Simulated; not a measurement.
Correlation energies from several functionals, in hartree. Species: Rg [Rn] 5f14 6d10 7s1; Cd [Kr] 4d10 5s2; N4+ [He] 2s1. All-electron calculation, non-relativistic Kohn-Sham, exchange-only B88, spin-polarised, spherical densities, point nucleus. Program: a radial shooting solver on a logarithmic mesh with Libxc functionals. Every spin shell is full or empty, so the densities are truly spherical. Functionals are evaluated on that one density, not self-consistently.

functional,Rg,Cd,N4+
PW92,-12.083,-4.5488,-0.21464
VWN5,-12.129,-4.5686,-0.21566
PZ,-12.100,-4.5470,-0.21384
Wigner,-6.0188,-2.5592,-0.11381
LYP,-6.1959,-2.4236,-0.074483
AM05,-11.465,-4.2329,-0.18787
OP (B88),-6.1154,-2.3486,-0.078151
TPSS,-7.3389,-2.5345,-0.055148
revTPSS,-7.3894,-2.5672,-0.057679
SCAN,-7.3992,-2.5382,-0.055944

Time and hardware: 3 timed runs behind this took 0.06 to 0.34 s of wall time each, on one thread (processor not recorded).
